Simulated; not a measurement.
All-electron atom: Ir III in [Xe] 4f14 5d7. Calculated with a radial shooting solver on a logarithmic mesh with Libxc functionals: scalar-relativistic Kohn-Sham, r2SCAN, spin-polarised, spherical densities, finite nucleus; open shells are filled with parallel spins first (spin-orbit coupling, left out, can overturn this in heavy ions); meta-GGA in the generalised Kohn-Sham scheme; Fermi nuclear charge, rms radius 5.4032 fm.

Normalised radial functions P(r) = r R(r), r in bohr:

| r | 4f up | 5p up | 5p down |
|---|---|---|---|
| 0.002065 | 0.0000 | 0.0069 | 0.0070 |
| 0.003155 | 0.0000 | 0.0139 | 0.0140 |
| 0.00486 | 0.0000 | 0.0279 | 0.0282 |
| 0.007486 | 0.0000 | 0.0545 | 0.0552 |
| 0.01153 | 0.0002 | 0.1015 | 0.1027 |
| 0.01776 | 0.0009 | 0.1730 | 0.1750 |
| 0.02736 | 0.0042 | 0.2519 | 0.2548 |
| 0.04214 | 0.0177 | 0.2690 | 0.2722 |
| 0.06439 | 0.0652 | 0.1113 | 0.1126 |
| 0.09919 | 0.2099 | -0.2321 | -0.2349 |
| 0.1528 | 0.5404 | -0.3735 | -0.3778 |
| 0.2353 | 1.0363 | 0.1278 | 0.1296 |
| 0.3625 | 1.3867 | 0.5793 | 0.5858 |
| 0.5584 | 1.2188 | -0.1007 | -0.1040 |
| 0.8601 | 0.6874 | -1.0162 | -1.0256 |
| 1.314 | 0.2447 | -0.9069 | -0.9026 |
| 2.024 | 0.0468 | -0.3166 | -0.3087 |
| 3.118 | 0.0037 | -0.0390 | -0.0381 |
| 4.803 | 0.0001 | -0.0011 | -0.0011 |

4f up: eigenvalue -80.583 eV, 0 radial nodes, <r> = 0.536 bohr, 90 % of the charge inside 0.870 bohr. 5p up: eigenvalue -74.845 eV, 3 radial nodes at r = 0.0751, 0.218, 0.537 bohr, <r> = 1.14 bohr, 90 % of the charge inside 1.66 bohr. 5p down: eigenvalue -72.600 eV, 3 radial nodes at r = 0.0751, 0.218, 0.536 bohr, <r> = 1.13 bohr, 90 % of the charge inside 1.64 bohr.

The calculation behind this took 0.24 s on one thread (processor not recorded).
